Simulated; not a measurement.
Reactions of C2H8OSi (`CO[SiH2]C`).

Isolated molecules relaxed with PBE0-D4/def2-TZVP; ΔE leaves out vibrations. CCSD(T)/CBS adds triple-zeta CCSD(T) − MP2 to the extrapolated MP2 energy (def2 sets, frozen cores). This one scheme is used for every species. DFT in def2-TZVPP. For Br, Ge, Se outer-core shells are correlated without core-valence functions, which leaves a few kJ/mol of doubt a bond. Scalar relativity is left out up to krypton. Each species was taken in one conformer, which may not be the lowest.

```
                                                                         reaction  B2PLYP (eV)  ωB97X-V (eV)  PBE-D4 (eV)  CCSD/CBS(def2) (eV)  CCSD(T)/CBS(def2) (eV)
            `CO[SiH2]C` + `[AlH2][CH2][SiH3]` → `CO[SiH2]C[SiH3]` + `[CH3][AlH2]`         0.06          0.05         0.06                 0.06                    0.06
                    `CO[SiH2]C` + `O[SiH]1C=C1F` → `CO[SiH](C)O` + `FC1=C[SiH2]1`        -0.05         -0.05        -0.05                -0.06                   -0.06
                     `CO[SiH2]C` + `BN[SiH](C)C` → `BN([SiH2]C)[SiH](C)C` + CH₃OH         0.56          0.48         0.43                 0.47                    0.44
`CO[SiH2]C` + `[CH3][GeH]([Cl])[SeH]` → `CO[SiH2][SeH]` + `[CH3][GeH]([CH3])[Cl]`         0.08          0.07         0.10                 0.04                    0.05
                `CO[SiH2]C` + `C[SiH2]N[SiH2]O` → `CO[SiH2]N[SiH2]O` + `C[SiH2]C`        -0.09         -0.12        -0.13                -0.11                   -0.12
                                         `CO[SiH2]C` + `BO` → `BO[SiH2]C` + CH₃OH         0.04          0.05         0.07                 0.02                    0.03
                                         `CO[SiH2]C` + `SS` → `C[SiH2]SS` + CH₃OH         0.36          0.32         0.17                 0.33                    0.29
                                  `CO[SiH2]C` + `CC(C)S` → `C[SiH2]C(C)S` + `COC`         1.53          1.46         1.34                 1.54                    1.52
                     `CO[SiH2]C` + `CN1CB[SiH2]1` → `CO[SiH](C)C` + `B1CN[SiH2]1`        -0.71         -0.71        -0.69                -0.76                   -0.75
                 `CO[SiH2]C` + `[SiH3][SiH2]Br` → `CO[SiH](C)[SiH3]` + `[SiH3]Br`         0.08          0.07         0.07                 0.08                    0.08
```

Largest T1 diagnostic: 0.014, for `FC1=C[SiH2]1`.

Wall times of runs on species here (4 to 21 atoms): PBE-D4/def2-TZVPP single point (29 runs), 0.65 to 15 s each on 2 to 4 threads, plus one NVIDIA H100 GPU for 7 of the runs; wB97X-V/def2-TZVPP single point (29 runs), 1.8 to 15 s each on 2 to 4 threads, plus one NVIDIA H100 GPU for 7 of the runs; PBE0-D4/def2-TZVP relaxation (29 runs), 3.9 to 61 s each on 2 to 4 threads, plus one NVIDIA H100 GPU for 7 of the runs; PBE0-D4/def2-TZVP vibrational analysis (21 runs), 11 s to 3.8 min each on 2 to 4 threads. They ran on various AMD EPYC, Arm Neoverse and Intel Xeon processors (where recorded). Some hosts and some GPUs were shared, and the program was a development build.
